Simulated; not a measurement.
Reactions of `BO[Si](O)(O)O`.

Program: an electronic-structure code. Geometries: PBE0-D4/def2-TZVP. ΔE: electronic, gas phase. CCSD(T)/CBS adds triple-zeta CCSD(T) − MP2 to the extrapolated MP2 energy (def2 sets, frozen cores). This one scheme is used for every species. Functionals use def2-TZVPP. def2 core potentials past Kr. For Ga, I outer-core shells are correlated without core-valence functions, which leaves a few kJ/mol of doubt a bond. Scalar relativity is left out up to krypton. Each species was taken in one conformer, which may not be the lowest.

| reaction | CCSD(T)/CBS(def2) (eV) |
| --- | --- |
| `BO[Si](O)(O)O` + `O[SiH2]S` → `O[SiH2]S[Si](O)(O)O` + `BO` | ? |
| `BO[Si](O)(O)O` + H₂O → orthosilicic acid + `BO` | -0.11 |
| `BO[Si](O)(O)O` + `N[SiH]([SiH3])S` → `BN[SiH]([SiH3])S` + orthosilicic acid | -0.17 |
| `BO[Si](O)(O)O` + `[SiH3][GaH][SH]` → `B[S][GaH][SiH3]` + orthosilicic acid | ? |
| `BO[Si](O)(O)O` + `C=C=CN` → `BNC=C=C` + orthosilicic acid | -0.27 |
| `BO[Si](O)(O)O` + `[OH][Al]([F])[Cl]` → `O[Si](O)(O)[O][Al]([F])[Cl]` + `BO` | -0.37 |
| `BO[Si](O)(O)O` + `O[SiH](S)Cl` → `BO[SiH](S)Cl` + orthosilicic acid | -0.02 |
| `BO[Si](O)(O)O` + HI → `BI` + orthosilicic acid | 0.55 |
| `BO[Si](O)(O)O` + `CCS` → `CCS[Si](O)(O)O` + `BO` | 0.42 |
| `BO[Si](O)(O)O` + ethanol → `BOCC` + orthosilicic acid | ? |

Q: Fill in the missing values. (An estimate is asked.)

A: the program gave: `BO[Si](O)(O)O` + `O[SiH2]S` → `O[SiH2]S[Si](O)(O)O` + `BO`: +0.32 eV; `BO[Si](O)(O)O` + `[SiH3][GaH][SH]` → `B[S][GaH][SiH3]` + orthosilicic acid: +0.47 eV; `BO[Si](O)(O)O` + ethanol → `BOCC` + orthosilicic acid: -0.24 eV.

Largest T1 diagnostic: 0.014, for `B[S][GaH][SiH3]`.

Wall-clock times of runs on species here (2 to 15 atoms): PBE0-D4/def2-TZVPP single point (22 runs), 0.2 to 15 s each on 2 to 4 threads, plus one NVIDIA H100 GPU for 2 of the runs; PBE0-D4/def2-TZVP vibrational analysis (18 runs), 0.8 s to 4.1 min each on 2 to 4 threads, plus one NVIDIA H100 GPU for 2 of the runs. They ran on various AMD EPYC, Arm Neoverse and Intel Xeon processors (where recorded). Some hosts and some GPUs were shared, so the times are rough. The program was a development build.
